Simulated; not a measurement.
Kinetic energies: the exact non-interacting value of the Kohn-Sham orbitals and orbital-free approximations, as 100 (|E| - |E exact|)/|E exact|, negative where the magnitude is too small. Species: Cf70+ [Ar] 3d10; Sb22+ [Ar] 3d10 4s1; Cu+ [Ar] 3d10; Rh27+ [Ar]; K4+ [Ne] 3s2 3p3. Method: non-relativistic Kohn-Sham, exchange-only PBE, spin-polarised, spherical densities, point nucleus; computed with a radial shooting solver on a logarithmic mesh with Libxc functionals. Every spin shell is full or empty, so the densities are truly spherical. Functionals are evaluated on that one density, not self-consistently.

exact (hartree): Cf70+ 25295.5; Sb22+ 6100.12; Cu+ 1638.67; Rh27+ 4196.86; K4+ 593.899
Thomas-Fermi: Cf70+ -4.69; Sb22+ -5.33; Cu+ -6.46; Rh27+ -6.72; K4+ -7.05
von Weizsacker: Cf70+ -60.38; Sb22+ -56.95; Cu+ -50.05; Rh27+ -50.85; K4+ -41.70
TF + vW: Cf70+ +34.93; Sb22+ +37.72; Cu+ +43.48; Rh27+ +42.43; K4+ +51.25
TF + vW/9: Cf70+ -0.29; Sb22+ -0.54; Cu+ -0.91; Rh27+ -1.26; K4+ -0.57
TF + vW/5: Cf70+ +3.23; Sb22+ +3.28; Cu+ +3.53; Rh27+ +3.11; K4+ +4.61
LC94: Cf70+ +0.40; Sb22+ +0.19; Cu+ -0.15; Rh27+ -0.52; K4+ +0.14
APBEK: Cf70+ +0.43; Sb22+ +0.24; Cu+ -0.06; Rh27+ -0.44; K4+ +0.26
revAPBEK: Cf70+ +0.60; Sb22+ +0.43; Cu+ +0.19; Rh27+ -0.20; K4+ +0.59
Perdew 92: Cf70+ -0.28; Sb22+ -0.53; Cu+ -0.90; Rh27+ -1.24; K4+ -0.55
Thakkar: Cf70+ -0.31; Sb22+ -0.43; Cu+ -0.58; Rh27+ -0.97; K4+ -0.12
Pearson: Cf70+ -0.62; Sb22+ -0.87; Cu+ -1.35; Rh27+ -1.73; K4+ -1.45
DePristo-Kress: Cf70+ +0.23; Sb22+ +0.04; Cu+ -0.23; Rh27+ -0.58; K4+ +0.06

Cost: 5 timed runs behind this needed 0.17 to 0.25 s of wall time each (median 0.19 s), on one thread (processor not recorded).
